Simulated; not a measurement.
All-electron atom: neutral uranium in [Rn] 5f3 6d1 7s2 (the NIST ground configuration). Calculated with a radial shooting solver on a logarithmic mesh with Libxc functionals: scalar-relativistic Kohn-Sham, PBE, spin-unpolarised, spherical densities, finite nucleus; Fermi nuclear charge, rms radius 5.8571 fm.

Unscreened Slater integrals over Kohn-Sham orbitals (hartree).

F0(6d,6d): 0.27789
F2(6d,6d): 0.14013
F4(6d,6d): 0.090910
F0(6d,5f): 0.35093
F2(6d,5f): 0.11438
F4(6d,5f): 0.061658
G1(6d,5f): 0.079340
G3(6d,5f): 0.055048
G5(6d,5f): 0.040293
F0(6d,7s): 0.24179
G2(6d,7s): 0.097377
F0(6d,6p): 0.34207
F2(6d,6p): 0.14702
G1(6d,6p): 0.15028
G3(6d,6p): 0.093415
F0(5f,5f): 0.61735
F2(5f,5f): 0.29845
F4(5f,5f): 0.19187
F6(5f,5f): 0.13976
F0(5f,7s): 0.27908
G3(5f,7s): 0.020593
F0(5f,6p): 0.53530
F2(5f,6p): 0.24770
G2(5f,6p): 0.18195
G4(5f,6p): 0.13087
F0(7s,7s): 0.22183
F0(7s,6p): 0.27411
G1(7s,6p): 0.025251
F0(6p,6p): 0.49481
F2(6p,6p): 0.27005

Derived for the open shells (J is the average intra-shell exchange parameter used in DFT+U). 5f: F4/F2 = 0.643, F6/F2 = 0.468, J = (286 F2 + 195 F4 + 250 F6)/6435 = 0.02451 hartree. 6d: Racah B = F2/49 - 5 F4/441 = 0.001829 hartree, C = 35 F4/441 = 0.007215 hartree, C/B = 3.94, F4/F2 = 0.649, J = (F2 + F4)/14 = 0.01650 hartree.

The calculation behind this took 0.24 s of wall time on one thread (processor not recorded).
